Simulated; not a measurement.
The cluster GeO₄H₄. Charge 0, multiplicity 1. Geometry relaxed at PBE-D4/def2-SVP.

```xyz
9

Ge   -0.467    0.121    0.441
O     0.901    0.867   -0.538
O    -0.218    0.580    2.138
O    -0.284   -1.647    0.278
O     0.706    0.178   -1.832
H     0.130   -1.821   -0.591
H     0.536    0.086    2.513
H     0.527    0.950   -2.408
H    -1.832    0.687   -0.001
```

The structure holds one bond between oxygen atoms, so isomers without such links may lie far lower. The structure comes from a short search, and lower isomers may exist.

Question: Estimate the harmonic wavenumbers at RKS PBE-D4/def2-SVP (unscaled). Is this a minimum?

Answer: 61, 139, 193, 224, 248, 268, 293, 327, 624, 689, 692, 700, 723, 870, 913, 919, 1282, 2117, 3644, 3695, 3720 cm⁻¹. Yes, no mode is imaginary beyond noise. Zero-point energy 133.6 kJ/mol. Hardware: 4 threads of Arm Neoverse V2 on a shared host. Wall time 29 s.
